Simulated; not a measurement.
Question: Charge is removed step by step from the 6p (averaged over the sub-levels emptied) level of Lr+, starting from [Rn] 5f14 7s2. All-electron calculation, Dirac Kohn-Sham, BLYP, spin-unpolarised, spherical densities, point nucleus. Program: a radial shooting solver on a logarithmic mesh with Libxc functionals. At the starting occupation the eigenvalue is -39.709 eV. Estimate the energy to remove one whole electron from this level, the eigenvalue at the end, and how far E(n) bends from a straight line.

Answer: Delta-SCF 45.877 eV; final eigenvalue -52.208 eV; the deviation from the straight line is -1.563 eV at 0.5 electron removed, the largest on the grid computed. Slater's transition state (half an electron removed) gives 45.836 eV. Integrating minus the eigenvalue over the occupation (Janak's theorem) gives 45.877 eV. The mean slope of the eigenvalue, de/dn, is 12.5 eV per electron.

Time and hardware: 5 timed runs behind this took 0.22 to 0.26 s of wall time each (median 0.25 s), on one thread (processor not recorded).
